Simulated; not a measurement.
Reactions of `O[SiH](O)[SiH](Cl)Cl`.

Program: an electronic-structure code. Geometries: PBE0-D4/def2-TZVP. ΔE: electronic, gas phase. CCSD(T)/CBS is the MP2 limit (def2-TZVPP, def2-QZVPP) plus CCSD(T) − MP2 in def2-TZVPP, frozen cores. This one scheme is used for every species. For Ge, Se outer-core shells are correlated without core-valence functions, which leaves a few kJ/mol of doubt a bond. Scalar relativity is left out up to krypton. Each species was taken in one conformer, which may not be the lowest.

Question: Order these by ΔE at CCSD(T)/CBS, lowest first. (An estimate is asked.)
A. `O[SiH](O)[SiH](Cl)Cl` + `N[SiH](N)O[SiH3]` → `O[SiH2][SiH](Cl)Cl` + `N[Si](N)(O)O[SiH3]`
B. `O[SiH](O)[SiH](Cl)Cl` + GeH₄ → `Cl[SiH](Cl)[GeH3]` + `O[SiH2]O`
C. `O[SiH](O)[SiH](Cl)Cl` + `N[SiH2]F` → `O[SiH](O)N[SiH2]F` + dichlorosilane
D. `O[SiH](O)[SiH](Cl)Cl` + `FC=[Se]` → `O[SiH](O)[Si](F)(Cl)Cl` + `C=[Se]`
E. `O[SiH](O)[SiH](Cl)Cl` + HCl → trichlorosilane + `O[SiH2]O`
F. `O[SiH](O)[SiH](Cl)Cl` + `O[SiH2]C[SiH](O)Cl` → `O[SiH](Cl)[SiH](Cl)Cl` + `O[SiH2]C[SiH](O)O`
G. `O[SiH](O)[SiH](Cl)Cl` + `CO[SiH2][SiH3]` → `O[SiH](O)[SiH2][SiH3]` + `CO[SiH](Cl)Cl`
H. `O[SiH](O)[SiH](Cl)Cl` + `C=C[O][AlH2]` → `O[SiH2][SiH](Cl)Cl` + `C=C[O][AlH][OH]`

Answer: D (-2.00 eV), E (-1.09 eV), C (-0.93 eV), G (-0.44 eV), H (-0.35 eV), B (-0.25 eV), A (-0.09 eV), F (+0.08 eV).

Largest T1 diagnostic: 0.016, for `FC=[Se]`.

Wall times of runs on species here (2 to 14 atoms): PBE0-D4/def2-TZVPP single point (23 runs), 0.2 to 14 s each on 2 to 4 threads, plus one NVIDIA H100 GPU for 8 of the runs; PBE0-D4/def2-TZVP vibrational analysis (13 runs), 1.5 s to 2.9 min each on 2 to 4 threads. They ran on various AMD EPYC, Arm Neoverse and Intel Xeon processors (where recorded). Some hosts and some GPUs were shared with other jobs. The program was a development build.
